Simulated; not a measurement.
## Molecular dynamics of CH₈AsB

The input (input.yaml):

```yaml
crystal:
  periodic: [false, false, false]
  atoms:
    - { symbol: B, position_ang: [0.293196, -0.231112, -0.825162] }
    - { symbol: C, position_ang: [0.86405, -0.573103, 0.870826] }
    - { symbol: H, position_ang: [1.158296, 0.441273, -1.340467] }
    - { symbol: H, position_ang: [-0.049799, -1.297916, -1.284005] }
    - { symbol: H, position_ang: [-0.236018, 0.170288, 0.269335] }
    - { symbol: As, position_ang: [-1.517932, 1.019799, -1.067119] }
    - { symbol: H, position_ang: [1.727806, -1.188806, 0.560668] }
    - { symbol: H, position_ang: [0.191489, -1.187983, 1.497773] }
    - { symbol: H, position_ang: [1.23064, 0.298102, 1.445529] }
    - { symbol: H, position_ang: [-1.196481, 2.185595, -0.097131] }
    - { symbol: H, position_ang: [-2.465346, 0.363765, -0.030149] }
magnetization:
  spin_polarized: true
basis:
  gaussian: { orbitals: def2-SVP }
hamiltonian:
  xc: blyp
md:
  timestep: 0.5
  n_steps: 200
  ensemble: nve
  temperature: 100.0
  initial_velocities: maxwell_boltzmann
  seed: 8368
```

Command:

```bash
$ dft run input.yaml --threads 4 --pin off --max-ram 5120MiB --backend cpu --events-out ev --progress --plain --runs-dir out
```

It starts at the highest image of a converged band, a first-order saddle point between two minima.

Output, in part (one step line in 7, the closing report, with atoms numbered from 0):

```
md step     0: t =     0.00 fs  T =   100.0 K  F+E_penalty+E_count = -62674.10687778 eV  E_kin = 0.116334 eV  conserved = -62673.99054378 eV  (31 SCF iters)
md step     7: t =     3.50 fs  T =    56.7 K  F+E_penalty+E_count = -62674.05611192 eV  E_kin = 0.066016 eV  conserved = -62673.99009632 eV  (25 SCF iters)
md step    14: t =     7.00 fs  T =    48.1 K  F+E_penalty+E_count = -62674.04624030 eV  E_kin = 0.055931 eV  conserved = -62673.99030899 eV  (26 SCF iters)
md step    21: t =    10.50 fs  T =    44.8 K  F+E_penalty+E_count = -62674.04231255 eV  E_kin = 0.052095 eV  conserved = -62673.99021800 eV  (26 SCF iters)
md step    28: t =    14.00 fs  T =    61.6 K  F+E_penalty+E_count = -62674.06198427 eV  E_kin = 0.071706 eV  conserved = -62673.99027806 eV  (25 SCF iters)
md step    35: t =    17.50 fs  T =    62.9 K  F+E_penalty+E_count = -62674.06338834 eV  E_kin = 0.073202 eV  conserved = -62673.99018600 eV  (32 SCF iters)
md step    42: t =    21.00 fs  T =    97.7 K  F+E_penalty+E_count = -62674.10392422 eV  E_kin = 0.113629 eV  conserved = -62673.99029505 eV  (32 SCF iters)
md step    49: t =    24.50 fs  T =   149.6 K  F+E_penalty+E_count = -62674.16432717 eV  E_kin = 0.174042 eV  conserved = -62673.99028470 eV  (32 SCF iters)
md step    56: t =    28.00 fs  T =   187.9 K  F+E_penalty+E_count = -62674.20887768 eV  E_kin = 0.218557 eV  conserved = -62673.99032066 eV  (31 SCF iters)
md step    63: t =    31.50 fs  T =   240.8 K  F+E_penalty+E_count = -62674.27043329 eV  E_kin = 0.280087 eV  conserved = -62673.99034633 eV  (31 SCF iters)
md step    70: t =    35.00 fs  T =   282.8 K  F+E_penalty+E_count = -62674.31942543 eV  E_kin = 0.328945 eV  conserved = -62673.99048031 eV  (31 SCF iters)
md step    77: t =    38.50 fs  T =   245.5 K  F+E_penalty+E_count = -62674.27583227 eV  E_kin = 0.285580 eV  conserved = -62673.99025220 eV  (30 SCF iters)
md step    84: t =    42.00 fs  T =   284.4 K  F+E_penalty+E_count = -62674.32105345 eV  E_kin = 0.330860 eV  conserved = -62673.99019319 eV  (31 SCF iters)
md step    91: t =    45.50 fs  T =   377.7 K  F+E_penalty+E_count = -62674.42984633 eV  E_kin = 0.439352 eV  conserved = -62673.99049425 eV  (30 SCF iters)
md step    98: t =    49.00 fs  T =   411.0 K  F+E_penalty+E_count = -62674.46844602 eV  E_kin = 0.478097 eV  conserved = -62673.99034919 eV  (30 SCF iters)
md step   105: t =    52.50 fs  T =   424.1 K  F+E_penalty+E_count = -62674.48378421 eV  E_kin = 0.493323 eV  conserved = -62673.99046167 eV  (31 SCF iters)
md step   112: t =    56.00 fs  T =   379.8 K  F+E_penalty+E_count = -62674.43195878 eV  E_kin = 0.441848 eV  conserved = -62673.99011042 eV  (25 SCF iters)
md step   119: t =    59.50 fs  T =   428.6 K  F+E_penalty+E_count = -62674.48897818 eV  E_kin = 0.498557 eV  conserved = -62673.99042155 eV  (30 SCF iters)
md step   126: t =    63.00 fs  T =   453.3 K  F+E_penalty+E_count = -62674.51759241 eV  E_kin = 0.527305 eV  conserved = -62673.99028718 eV  (30 SCF iters)
md step   133: t =    66.50 fs  T =   500.5 K  F+E_penalty+E_count = -62674.57270780 eV  E_kin = 0.582299 eV  conserved = -62673.99040854 eV  (30 SCF iters)
md step   140: t =    70.00 fs  T =   541.5 K  F+E_penalty+E_count = -62674.62041697 eV  E_kin = 0.629910 eV  conserved = -62673.99050665 eV  (30 SCF iters)
md step   147: t =    73.50 fs  T =   506.4 K  F+E_penalty+E_count = -62674.57925488 eV  E_kin = 0.589110 eV  conserved = -62673.99014456 eV  (31 SCF iters)
md step   154: t =    77.00 fs  T =   540.4 K  F+E_penalty+E_count = -62674.61922799 eV  E_kin = 0.628642 eV  conserved = -62673.99058598 eV  (30 SCF iters)
md step   161: t =    80.50 fs  T =   510.8 K  F+E_penalty+E_count = -62674.58425455 eV  E_kin = 0.594203 eV  conserved = -62673.99005180 eV  (31 SCF iters)
md step   168: t =    84.00 fs  T =   576.9 K  F+E_penalty+E_count = -62674.66175547 eV  E_kin = 0.671150 eV  conserved = -62673.99060593 eV  (31 SCF iters)
md step   175: t =    87.50 fs  T =   568.7 K  F+E_penalty+E_count = -62674.65193314 eV  E_kin = 0.661593 eV  conserved = -62673.99033993 eV  (31 SCF iters)
md step   182: t =    91.00 fs  T =   547.7 K  F+E_penalty+E_count = -62674.62747191 eV  E_kin = 0.637176 eV  conserved = -62673.99029554 eV  (31 SCF iters)
md step   189: t =    94.50 fs  T =   541.4 K  F+E_penalty+E_count = -62674.62031610 eV  E_kin = 0.629876 eV  conserved = -62673.99044035 eV  (28 SCF iters)
md step   196: t =    98.00 fs  T =   530.2 K  F+E_penalty+E_count = -62674.60700672 eV  E_kin = 0.616858 eV  conserved = -62673.99014823 eV  (24 SCF iters)
md step   200: t =   100.00 fs  T =   579.7 K  F+E_penalty+E_count = -62674.66490583 eV  E_kin = 0.674423 eV  conserved = -62673.99048294 eV  (29 SCF iters)
Total energy: -62674.66525531 eV, -2303.2514657188 hartree
Atom 0 at     1.230417    -0.858209    -0.431497 Å, force     0.242550     0.781101     0.213425 eV/Å
Atom 1 at     1.490299    -0.990427     1.133481 Å, force     0.602239     0.253131    -0.559039 eV/Å
Atom 2 at     1.654135     0.089153    -1.118785 Å, force    -0.018513    -0.381794     0.476318 eV/Å
Atom 3 at     0.627969    -1.681711    -1.069737 Å, force    -0.110783    -0.366811     0.047842 eV/Å
Atom 4 at    -0.983242     0.298596    -0.246604 Å, force     0.342270    -0.405956     0.451455 eV/Å
Atom 5 at    -1.773079     1.189978    -1.169989 Å, force    -0.215612     0.194967    -0.865008 eV/Å
Atom 6 at     2.420918    -1.614182     1.219822 Å, force    -0.107332    -0.145514    -0.168786 eV/Å
Atom 7 at     0.717443    -1.555664     1.674387 Å, force    -0.196556    -0.052212     0.200021 eV/Å
Atom 8 at     1.795752    -0.064245     1.680026 Å, force    -0.390411    -0.107144    -0.200495 eV/Å
Atom 9 at    -1.329001     2.459058    -0.411007 Å, force    -0.271124    -0.034923     0.208557 eV/Å
Atom 10 at    -3.092179     0.902240    -0.412025 Å, force     0.123273     0.265153     0.195710 eV/Å
Dipole moment:    -0.005625    -0.004306     0.216965 e Å
```

All steps were run. The conserved energy stayed within 0.049 meV per atom of its start (net change 0.0055 meV per atom), so the integration is sound. The system heated up, since it started high on the potential surface and ran downhill. A run of 0.1 ps of so small a system gives no equilibrium averages. The orbitals stay closed-shell, which can raise the energy where a bond breaks towards radicals; this wasn't checked here.

The step under study would form B1–As6, C2–H5 and break B1–C2, H5–As6. These pairs go: B1–As6 2.21 → 3.71 Å, C2–H5 1.46 → 3.11 Å, B1–C2 1.82 → 1.59 Å, H5–As6 2.04 → 1.51 Å. In the last frame they stand as before the step (other bonds may differ from the relaxed reactants and products). Also parted: B1–H5 1.28 → 2.50 Å. It ends as AsH3 + CH5B. Pairs count as bonded within 1.25 times the sum of covalent radii (0.12 Å more for H–H).

Last frame:

```xyz
11
Properties=species:S:1:pos:R:3
B 1.230 -0.858 -0.431
C 1.490 -0.990 1.133
H 1.654 0.089 -1.119
H 0.628 -1.682 -1.070
H -0.983 0.299 -0.247
As -1.773 1.190 -1.170
H 2.421 -1.614 1.220
H 0.717 -1.556 1.674
H 1.796 -0.064 1.680
H -1.329 2.459 -0.411
H -3.092 0.902 -0.412
```

Run time: 7.5 min on 4 threads of Arm Neoverse N1, on a shared host, peak memory 0.2 GiB.
